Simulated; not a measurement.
The technetium ion Tc25+, configuration [Ar]. Calculated with a radial shooting solver on a logarithmic mesh with Libxc functionals: scalar-relativistic Kohn-Sham, PBE, spin-unpolarised, spherical densities, finite nucleus; Fermi nuclear charge, rms radius 4.4112 fm.

Normalised radial functions P(r) = r R(r), r in bohr:

```
   r/bohr * 2s (the largest magnitude, 2.69, reaches the edge; | marks zero)
  0.00117                             | *
 0.001487                             |  *
  0.00189                             |   *
 0.002403                             |    *
 0.003055                             |     *
 0.003883                             |      *
 0.004936                             |       *
 0.006275                             |        *
 0.007978                             |          *
  0.01014                             |           *
  0.01289                             |            *
  0.01639                             |             *
  0.02083                             |            *
  0.02649                             |           *
  0.03367                             |       *
   0.0428                             | *
  0.05485                       *     |
  0.06973              *              |
  0.08864       *                     |
   0.1127  *                          |
   0.1433  *                          |
   0.1821       *                     |
   0.2315               *             |
   0.2943                      *      |
   0.3741                          *  |
   0.4756                            *|
   0.6046                             *
   0.7686                             *
   0.9771                             *
    1.242                             *
    1.579                             *
    2.007                             *
```

2s: eigenvalue -4075.7 eV, 1 radial node at r = 0.0454 bohr, <r> = 0.148 bohr, 90 % of the charge inside 0.229 bohr.

Timing: the run behind this took 4.1 s on one thread (processor not recorded).
